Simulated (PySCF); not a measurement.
**Finite-field polarisability of Ag⁺ (silver, charge +1)**

[Kr] 4d10, closed-shell 1S. Calculation: PySCF 2.14, in aug-cc-pVTZ-PP with one added diffuse shell each of s, p, d, f, g type with ECP28MDF (7s7p6d4f3g, 113 functions); a scalar-relativistic core potential. Frozen: 4s2 4p6. Energy changes in a uniform field (μhartree):

```tsv
axis	F (au)	HF	MP2	CCSD	CCSD(T)
x	0.0048	-101.382	-111.729	-107.898	-110.497
x	0.0096	-405.684	-447.143	-431.790	-442.212
```

Question: Derive α along x at CCSD(T) from the two fields.

Answer: With ΔE = −αF²/2 − γF⁴/24, α = −(16 ΔE(F) − ΔE(2F))/(6F²) = 9.590 bohr³.

Question: And the mean polarisability at each level?

Answer: HF 8.799, MP2 9.697, CCSD 9.365, CCSD(T) 9.590 bohr³.

The same two fields give the second hyperpolarisability, to two digits from the fit; its basis error is larger: HF 590, MP2 860, CCSD 740, CCSD(T) 840 au.
